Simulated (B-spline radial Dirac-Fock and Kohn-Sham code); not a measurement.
Model: Dirac-Fock ΔSCF + Breit + QED. Program: a radial B-spline solver. Free neutral atoms.

Problem. Order these X-ray lines by photon energy, lowest first.
A. Rn Mζ2
B. Pb Mγ
C. Kr Lα1
D. Ta Mα1
E. Sm Mγ
F. La Mγ

Solution. F (1028.3 eV), E (1288.3 eV), C (1587.2 eV), D (1712.2 eV), A (2059.8 eV), B (2655.0 eV).

Values without a named source are computed, but for edge energies of neutral atoms, which are taken from tables.
